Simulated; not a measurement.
Consider the formal exchange of groups at a B–C bond: `CB(C)CO` + `C=CCN` → `CB(C)CN` + `C=CCO`.

Program: an electronic-structure code. Geometries: PBE0-D4/def2-TZVP. ΔE: electronic, gas phase. CCSD(T)/CBS is the MP2 limit (def2-TZVPP, def2-QZVPP) plus CCSD(T) − MP2 in def2-TZVPP, frozen cores. Functionals use def2-TZVPP. B3LYP here is the variant with VWN-RPA as its local correlation; programs differ in this. One conformer a species, not always the lowest.

Is it downhill or uphill in electronic energy at CCSD(T)/CBS, and by how much? (Best estimate.)

The program gave: Downhill: ΔE = -0.11 eV.

What do these levels give: r2SCAN-D4, PBE0-D4, ωB97M-V, B3LYP, HF/def2-TZVPP, HF/def2-QZVPP? (Best estimate.)

Computed: r2SCAN-D4 -0.12, PBE0-D4 -0.12, ωB97M-V -0.11, B3LYP -0.11, HF/def2-TZVPP -0.12, HF/def2-QZVPP -0.12 eV.

Largest T1 diagnostic among the species: 0.011.

Wall times of runs on species here: CCSD(T)/def2-TZVPP single point (4 runs), 45 s to 13 min each. They ran on 2 to 4 threads of various Arm Neoverse processors (where recorded). Some shared hosts; development build.
